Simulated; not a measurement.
Isolated molecules relaxed with PBE0-D4/def2-TZVP; ΔE leaves out vibrations. CBS: MP2 limit from def2 TZ/QZ plus the TZ coupled-cluster correction, frozen cores. DFT in def2-TZVPP. Elements past krypton have def2 core potentials. For I outer-core shells are correlated without core-valence functions, which leaves a few kJ/mol of doubt a bond. One conformer a species, not always the lowest.

Reaction (substitution at a C–B bond): `CB(S)C[SiH3]` + `OC(Cl)I` → `COC(Cl)I` + `[SiH3]CBS`

Problem. Is it downhill or uphill in electronic energy at CCSD(T)/CBS, and by how much? (Best estimate.)

Solution. Computed: Uphill: ΔE = +93.7 kJ/mol.

Problem. What do these levels give: PBE-D4, r2SCAN-D4, ωB97X-V, ωB97M-V, B2PLYP, PBE, PBE0, MP2/def2-TZVPP, HF/def2-QZVPP, SCS-MP2/def2-QZVPP, HF/CBS(def2), CCSD/CBS(def2)? (Best estimate.)

Solution. Computed: PBE-D4 97.7, r2SCAN-D4 98.7, ωB97X-V 89.4, ωB97M-V 94.1, B2PLYP 90.2, PBE 96.0, PBE0 97.2, MP2/def2-TZVPP 95.8, HF/def2-QZVPP 80.8, SCS-MP2/def2-QZVPP 90.6, HF/CBS(def2) 80.7, CCSD/CBS(def2) 93.2 kJ/mol.

Largest T1 diagnostic among the species: 0.013.

In def2-TZVPP, CCSD(T) changes the Hartree–Fock value by +9.0 kJ/mol (the triples alone add +0.5 kJ/mol) and MP2 changes it by +14.3 kJ/mol.

Wall-clock times of runs on species here (6 to 14 atoms): PBE-D4/def2-TZVPP single point (4 runs), 2.6 to 4.2 s each; wB97X-V/def2-TZVPP single point (4 runs), 8 to 13 s each; MP2/def2-QZVPP single point (4 runs), 17 to 37 s each; CCSD(T)/def2-TZVPP single point (4 runs), 1.9 to 15 min each. They ran on 2 to 4 threads of Arm Neoverse V1. The hosts were shared, and the program was a development build.
